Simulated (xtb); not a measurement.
xtb input:

```bash
xtb mol.xyz --gfn 2 --sp --chrg 0 --uhf 2
```
mol.xyz:
```
3

C      0.06567943    -0.05106793     0.99398567
Br     0.83648219     1.31722774    -0.07339264
Br    -0.84774152    -1.30847324    -0.09700491
```

**Question.** Predict the final energy.

**Answer.** -10.12943 Eh (GFN2-xTB).
